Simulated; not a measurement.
A made-up structure of C$_{2}$H$_{5}$NSi, singlet:

```
9
angstrom
N -1.0760 1.0737 -1.8991
Si 0.8872 0.0681 0.6324
C -0.3484 0.3935 -0.6592
C -0.3904 -0.9103 0.5832
H -0.6531 1.8761 -2.3491
H 2.1301 -0.5476 0.3279
H 0.9776 0.8838 1.7912
H -0.1666 -1.9425 0.3265
H -1.0478 -0.8478 1.4465
```

It is relaxed with PBE-D4/def2-SVP and then PBE0-D4/def2-TZVP. Atoms count as bonded within 1.22 times the sum of their covalent radii (H–H: 0.88 Å). The end point is not checked to be a true minimum.

Does its bonding change? (Judge from chemistry; the calculation decides.)

The calculation gives: No: no bond forms or breaks.

Where it ends: The first stage lowers the energy by 4.53 eV in 9 steps. It ends as C₂H₅NSi (N=C1C[SiH2]1):
```json
{"atom": "N1", "x (Å)": "-1.0352", "y (Å)": "0.7188", "z (Å)": "-1.5181"}
{"atom": "Si2", "x (Å)": "1.0558", "y (Å)": "0.1833", "z (Å)": "0.6524"}
{"atom": "C3", "x (Å)": "-0.3414", "y (Å)": "0.2969", "z (Å)": "-0.5594"}
{"atom": "C4", "x (Å)": "-0.5057", "y (Å)": "-0.8320", "z (Å)": "0.4154"}
{"atom": "H5", "x (Å)": "-0.5920", "y (Å)": "1.5259", "z (Å)": "-1.9592"}
{"atom": "H6", "x (Å)": "2.3563", "y (Å)": "-0.3968", "z (Å)": "0.2497"}
{"atom": "H7", "x (Å)": "1.1374", "y (Å)": "1.1174", "z (Å)": "1.7974"}
{"atom": "H8", "x (Å)": "-0.4369", "y (Å)": "-1.8352", "z (Å)": "-0.0031"}
{"atom": "H9", "x (Å)": "-1.3257", "y (Å)": "-0.7315", "z (Å)": "1.1252"}
```

For scale, one of the runs: PBE0-D4/def2-TZVP relaxation, 160 basis functions, launched by `dft run in.yaml --threads 2 --pin off --events-out ev --progress --plain --max-ram 4352MiB`. The run took about 23 s on 2 CPU threads of an Arm Neoverse V2 (shared host).
